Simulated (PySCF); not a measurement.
PySCF input for CH₆GeZn, SMILES [CH3][Zn][GeH3], PBE/def2-TZVPD. Geometry optimised at B3LYP-D3(BJ)/def2-SVP. The structure was generated by enumeration; whether it is a known compound was not checked.

```python
import numpy as np
from pyscf import gto, scf, dft, lo
from pyscf.data import radii
from pyscf.prop.polarizability import rks as pol

mol = gto.M(
    atom='''
    Zn    0.00000000   -0.00000000   -0.91263594
    C    -0.00000000    0.00000000   -2.87704155
    H    -1.00904069   -0.20264530   -3.27278275
    H     0.68001633   -0.77253222   -3.27278274
    H     0.32902437    0.97517753   -3.27278274
    Ge   -0.00000000    0.00000000    1.50413512
    H     1.42231950   -0.12354802    2.10911726
    H    -0.60416403    1.29353882    2.10911726
    H    -0.81815547   -1.16999082    2.10911725
    ''',
    basis='def2-TZVPD',
    charge=0,
    spin=0,
    symmetry=True,
    max_memory=1600,
    verbose=4,
)
mf = dft.RKS(mol, xc='pbe').density_fit(auxbasis='def2-universal-jkfit')
mf.grids.level = 3
mf.conv_tol = 1e-10
mf.max_cycle = 100
mf.kernel()
mf.analyze()

# [left out here: the lines that compute and print the populations, bond orders and multipoles]
```

It prints:

```
[...]
MO #129 energy= 1.36493967047169   occ= 0
MO #130 energy= 1.54837214031968   occ= 0
MO #131 energy= 1.56045377123259   occ= 0
MO #132 energy= 1.6565128863316    occ= 0
MO #133 energy= 1.65651559325638   occ= 0
MO #134 energy= 1.7290956490911    occ= 0
MO #135 energy= 1.80067157787298   occ= 0
MO #136 energy= 1.80894992525048   occ= 0
MO #137 energy= 1.80895050323941   occ= 0
MO #138 energy= 1.85299287261954   occ= 0
MO #139 energy= 1.8529942888731    occ= 0
MO #140 energy= 1.8745239949403    occ= 0
MO #141 energy= 1.87814897637313   occ= 0
MO #142 energy= 1.90040403136648   occ= 0
MO #143 energy= 1.90040530250943   occ= 0
MO #144 energy= 2.09364331838458   occ= 0
MO #145 energy= 2.17930528164926   occ= 0
MO #146 energy= 2.17930925378987   occ= 0
MO #147 energy= 2.28310708932954   occ= 0
MO #148 energy= 2.36820399705743   occ= 0
MO #149 energy= 2.39994924626814   occ= 0
MO #150 energy= 2.39995265798521   occ= 0
MO #151 energy= 2.42473624400013   occ= 0
MO #152 energy= 2.4247388711521    occ= 0
MO #153 energy= 2.44176634017651   occ= 0
MO #154 energy= 2.44176728681348   occ= 0
MO #155 energy= 2.48340732205153   occ= 0
MO #156 energy= 2.59140126492647   occ= 0
MO #157 energy= 2.59140375285704   occ= 0
MO #158 energy= 2.64794915991853   occ= 0
MO #159 energy= 2.67592377081696   occ= 0
MO #160 energy= 2.67592610112465   occ= 0
MO #161 energy= 2.75586396391589   occ= 0
MO #162 energy= 2.75586553011131   occ= 0
MO #163 energy= 2.85594583512386   occ= 0
MO #164 energy= 2.87993206335013   occ= 0
MO #165 energy= 2.90681916361368   occ= 0
MO #166 energy= 2.90682072755204   occ= 0
MO #167 energy= 3.10187050126094   occ= 0
MO #168 energy= 3.10187105854919   occ= 0
MO #169 energy= 3.13681516882564   occ= 0
MO #170 energy= 3.13681655211334   occ= 0
MO #171 energy= 3.21297917731466   occ= 0
MO #172 energy= 3.24840316652313   occ= 0
MO #173 energy= 3.50861694396706   occ= 0
MO #174 energy= 3.50862557457752   occ= 0
MO #175 energy= 3.53573283017122   occ= 0
MO #176 energy= 3.8555783342001    occ= 0
MO #177 energy= 4.21148707539781   occ= 0
MO #178 energy= 4.21148913229698   occ= 0
MO #179 energy= 4.22882065156924   occ= 0
MO #180 energy= 4.31495713186772   occ= 0
MO #181 energy= 4.3149574967712    occ= 0
MO #182 energy= 4.41501649787267   occ= 0
MO #183 energy= 4.70739212247903   occ= 0
MO #184 energy= 4.70740127592486   occ= 0
MO #185 energy= 4.88116527022262   occ= 0
MO #186 energy= 4.88116536712328   occ= 0
MO #187 energy= 5.28999821096113   occ= 0
MO #188 energy= 5.50825583058001   occ= 0
MO #189 energy= 6.35995400180918   occ= 0
MO #190 energy= 6.36016610995281   occ= 0
MO #191 energy= 6.36873196911853   occ= 0
MO #192 energy= 6.36875714666576   occ= 0
MO #193 energy= 6.38880154153185   occ= 0
MO #194 energy= 6.38880156214302   occ= 0
MO #195 energy= 6.49194729326616   occ= 0
MO #196 energy= 21.9761991832989   occ= 0
 ** Mulliken pop on meta-lowdin orthogonal AOs  **
 ** Mulliken pop  **
pop of  0 Zn 1s           1.99998
pop of  0 Zn 2s           1.99971
pop of  0 Zn 3s           1.99928
pop of  0 Zn 4s           1.05746
pop of  0 Zn 5s           0.00718
pop of  0 Zn 6s           0.00082
pop of  0 Zn 2px          1.99996
pop of  0 Zn 2py          1.99996
pop of  0 Zn 2pz          1.99996
pop of  0 Zn 3px          1.99996
pop of  0 Zn 3py          1.99996
pop of  0 Zn 3pz          1.99996
pop of  0 Zn 4px          0.00183
pop of  0 Zn 4py          0.00183
pop of  0 Zn 4pz          0.01974
pop of  0 Zn 5px          0.00146
pop of  0 Zn 5py          0.00146
pop of  0 Zn 5pz          0.02274
pop of  0 Zn 6px          0.00012
pop of  0 Zn 6py          0.00012
pop of  0 Zn 6pz          0.00026
pop of  0 Zn 7px          0.00003
pop of  0 Zn 7py          0.00003
pop of  0 Zn 7pz          0.00036
pop of  0 Zn 3dxy         1.99731
pop of  0 Zn 3dyz         1.99121
pop of  0 Zn 3dz^2        1.95009
pop of  0 Zn 3dxz         1.99121
pop of  0 Zn 3dx2-y2      1.99731
pop of  0 Zn 4dxy         0.00048
pop of  0 Zn 4dyz         0.00048
pop of  0 Zn 4dz^2        0.00147
pop of  0 Zn 4dxz         0.00048
pop of  0 Zn 4dx2-y2      0.00048
pop of  0 Zn 5dxy         0.00184
pop of  0 Zn 5dyz         0.00152
pop of  0 Zn 5dz^2        0.00191
pop of  0 Zn 5dxz         0.00152
pop of  0 Zn 5dx2-y2      0.00184
pop of  0 Zn 6dxy         0.00005
pop of  0 Zn 6dyz         0.00030
pop of  0 Zn 6dz^2        0.00116
pop of  0 Zn 6dxz         0.00030
pop of  0 Zn 6dx2-y2      0.00005
pop of  0 Zn 4f-3         0.00000
pop of  0 Zn 4f-2         0.00000
pop of  0 Zn 4f-1         0.00000
pop of  0 Zn 4f+0         0.00000
pop of  0 Zn 4f+1         0.00000
pop of  0 Zn 4f+2         0.00000
pop of  0 Zn 4f+3         0.00000
pop of  1 C 1s            1.99985
pop of  1 C 2s            1.16674
pop of  1 C 3s            0.00448
pop of  1 C 4s            0.00188
pop of  1 C 5s            0.00091
pop of  1 C 6s            0.00036
pop of  1 C 2px           1.14090
pop of  1 C 2py           1.14090
pop of  1 C 2pz           1.37138
pop of  1 C 3px           0.00028
pop of  1 C 3py           0.00028
pop of  1 C 3pz           0.00919
pop of  1 C 4px           0.00021
pop of  1 C 4py           0.00021
pop of  1 C 4pz           0.00079
pop of  1 C 3dxy          0.00062
pop of  1 C 3dyz          0.00039
pop of  1 C 3dz^2         0.00204
pop of  1 C 3dxz          0.00039
pop of  1 C 3dx2-y2       0.00062
pop of  1 C 4dxy          0.00022
pop of  1 C 4dyz          0.00071
pop of  1 C 4dz^2         0.00020
pop of  1 C 4dxz          0.00071
pop of  1 C 4dx2-y2       0.00022
pop of  1 C 5dxy          0.00007
pop of  1 C 5dyz          0.00026
pop of  1 C 5dz^2         0.00261
pop of  1 C 5dxz          0.00026
pop of  1 C 5dx2-y2       0.00007
pop of  1 C 4f-3          0.00027
pop of  1 C 4f-2          0.00002
pop of  1 C 4f-1          0.00001
pop of  1 C 4f+0          0.00078
pop of  1 C 4f+1          0.00001
pop of  1 C 4f+2          0.00002
pop of  1 C 4f+3          0.00059
pop of  2 H 1s            0.87246
pop of  2 H 2s            0.00292
pop of  2 H 3s            0.00214
pop of  2 H 2px           0.00035
pop of  2 H 2py           0.00003
pop of  2 H 2pz           0.00141
pop of  2 H 3px           0.00018
pop of  2 H 3py           0.00010
pop of  2 H 3pz           0.00152
pop of  3 H 1s            0.87246
pop of  3 H 2s            0.00292
pop of  3 H 3s            0.00214
pop of  3 H 2px           0.00017
pop of  3 H 2py           0.00021
pop of  3 H 2pz           0.00141
pop of  3 H 3px           0.00014
pop of  3 H 3py           0.00015
pop of  3 H 3pz           0.00152
pop of  4 H 1s            0.87245
pop of  4 H 2s            0.00292
pop of  4 H 3s            0.00214
pop of  4 H 2px           0.00005
pop of  4 H 2py           0.00033
pop of  4 H 2pz           0.00141
pop of  4 H 3px           0.00011
pop of  4 H 3py           0.00018
pop of  4 H 3pz           0.00152
pop of  5 Ge 1s           1.99998
pop of  5 Ge 2s           1.99965
pop of  5 Ge 3s           1.99892
pop of  5 Ge 4s           1.32445
pop of  5 Ge 5s           0.00633
pop of  5 Ge 6s           0.00143
pop of  5 Ge 7s           0.00162
pop of  5 Ge 2px          1.99995
pop of  5 Ge 2py          1.99995
pop of  5 Ge 2pz          1.99995
pop of  5 Ge 3px          1.99981
pop of  5 Ge 3py          1.99981
pop of  5 Ge 3pz          1.99981
pop of  5 Ge 4px          0.90088
pop of  5 Ge 4py          0.90088
pop of  5 Ge 4pz          1.19425
pop of  5 Ge 5px          0.00383
pop of  5 Ge 5py          0.00383
pop of  5 Ge 5pz          0.00364
pop of  5 Ge 6px          0.00007
pop of  5 Ge 6py          0.00007
pop of  5 Ge 6pz          0.00014
pop of  5 Ge 3dxy         1.99870
pop of  5 Ge 3dyz         1.99878
pop of  5 Ge 3dz^2        1.99887
pop of  5 Ge 3dxz         1.99878
pop of  5 Ge 3dx2-y2      1.99870
pop of  5 Ge 4dxy         0.00203
pop of  5 Ge 4dyz         0.00139
pop of  5 Ge 4dz^2        0.00555
pop of  5 Ge 4dxz         0.00139
pop of  5 Ge 4dx2-y2      0.00203
pop of  5 Ge 5dxy         0.00075
pop of  5 Ge 5dyz         0.00057
pop of  5 Ge 5dz^2        0.00591
pop of  5 Ge 5dxz         0.00057
pop of  5 Ge 5dx2-y2      0.00075
pop of  5 Ge 6dxy         0.00021
pop of  5 Ge 6dyz         0.00057
pop of  5 Ge 6dz^2        0.00077
pop of  5 Ge 6dxz         0.00057
pop of  5 Ge 6dx2-y2      0.00021
pop of  5 Ge 7dxy         0.00008
pop of  5 Ge 7dyz         0.00019
pop of  5 Ge 7dz^2        0.00059
pop of  5 Ge 7dxz         0.00019
pop of  5 Ge 7dx2-y2      0.00008
pop of  5 Ge 4f-3         0.00005
pop of  5 Ge 4f-2         0.00006
pop of  5 Ge 4f-1         0.00017
pop of  5 Ge 4f+0         0.00176
pop of  5 Ge 4f+1         0.00017
pop of  5 Ge 4f+2         0.00006
pop of  5 Ge 4f+3         0.00066
pop of  6 H 1s            1.02462
pop of  6 H 2s            0.00268
pop of  6 H 3s            0.00037
pop of  6 H 2px           0.00106
pop of  6 H 2py           0.00014
pop of  6 H 2pz           0.00035
pop of  6 H 3px           0.00050
pop of  6 H 3py           0.00049
pop of  6 H 3pz           0.00036
pop of  7 H 1s            1.02462
pop of  7 H 2s            0.00268
pop of  7 H 3s            0.00037
pop of  7 H 2px           0.00030
pop of  7 H 2py           0.00090
pop of  7 H 2pz           0.00035
pop of  7 H 3px           0.00049
pop of  7 H 3py           0.00050
pop of  7 H 3pz           0.00036
pop of  8 H 1s            1.02462
pop of  8 H 2s            0.00268
pop of  8 H 3s            0.00037
pop of  8 H 2px           0.00044
pop of  8 H 2py           0.00076
pop of  8 H 2pz           0.00035
pop of  8 H 3px           0.00049
pop of  8 H 3py           0.00049
pop of  8 H 3pz           0.00036
 [note: PySCF takes these on meta-Lowdin orbitals]
 ** Mulliken atomic charges  **
charge of    0Zn =      0.94487
charge of    1C =     -0.84942
charge of    2H =      0.11888
charge of    3H =      0.11888
charge of    4H =      0.11888
charge of    5Ge =     -0.36041
charge of    6H =     -0.03056
charge of    7H =     -0.03056
charge of    8H =     -0.03056
Dipole moment(X, Y, Z, Debye):  0.00002,  0.00000, -1.12376
Mulliken charges [-0.0472 -0.472   0.1246  0.1246  0.1246  0.0484  0.0323  0.0323  0.0323] spin [0. 0. 0. 0. 0. 0. 0. 0. 0.]
lowdin charges [ 0.5716 -0.3391 -0.0352 -0.0352 -0.0352  0.4663 -0.1977 -0.1977 -0.1977] spin [0. 0. 0. 0. 0. 0. 0. 0. 0.]
meta_lowdin charges [ 0.9449 -0.8494  0.1189  0.1189  0.1189 -0.3604 -0.0306 -0.0306 -0.0306] spin [0. 0. 0. 0. 0. 0. 0. 0. 0.]
IAO charges [ 1.0533 -0.9941  0.148   0.148   0.148  -0.3387 -0.0548 -0.0548 -0.0548] spin [0. 0. 0. 0. 0. 0. 0. 0. 0.]
bond order Zn1-C2: Mayer 0.685, Wiberg (Lowdin) 0.929
bond order Zn1-H3: Mayer 0.112, Wiberg (Lowdin) 0.135
bond order C2-H3: Mayer 1.030, Wiberg (Lowdin) 1.045
bond order Zn1-H4: Mayer 0.112, Wiberg (Lowdin) 0.135
bond order C2-H4: Mayer 1.030, Wiberg (Lowdin) 1.045
bond order H3-H4: Mayer 0.036, Wiberg (Lowdin) 0.151
bond order Zn1-H5: Mayer 0.112, Wiberg (Lowdin) 0.135
bond order C2-H5: Mayer 1.030, Wiberg (Lowdin) 1.045
bond order H3-H5: Mayer 0.036, Wiberg (Lowdin) 0.151
bond order H4-H5: Mayer 0.036, Wiberg (Lowdin) 0.151
bond order Zn1-Ge6: Mayer 0.778, Wiberg (Lowdin) 0.926
bond order C2-Ge6: Mayer 0.073, Wiberg (Lowdin) 0.163
bond order Zn1-H7: Mayer 0.037, Wiberg (Lowdin) 0.143
bond order Ge6-H7: Mayer 0.905, Wiberg (Lowdin) 1.023
bond order Zn1-H8: Mayer 0.037, Wiberg (Lowdin) 0.143
bond order Ge6-H8: Mayer 0.905, Wiberg (Lowdin) 1.023
bond order H7-H8: Mayer 0.016, Wiberg (Lowdin) 0.152
bond order Zn1-H9: Mayer 0.037, Wiberg (Lowdin) 0.143
bond order Ge6-H9: Mayer 0.905, Wiberg (Lowdin) 1.023
bond order H7-H9: Mayer 0.016, Wiberg (Lowdin) 0.152
bond order H8-H9: Mayer 0.016, Wiberg (Lowdin) 0.152
dipole / D [ 0.      0.     -1.1238] traceless quadrupole (Buckingham) / D A [[ 3.0759e+00  0.0000e+00 -1.0000e-04]
 [ 0.0000e+00  3.0759e+00 -0.0000e+00]
 [-1.0000e-04 -0.0000e+00 -6.1518e+00]]
ESP charges [ 0.5888 -0.8321  0.1773  0.1783  0.1776 -0.3803  0.0291  0.0308  0.0305]
Isotropic polarizability 83.3081261579
Polarizability anisotropy 51.7053297253
```

Self-consistency was reached.
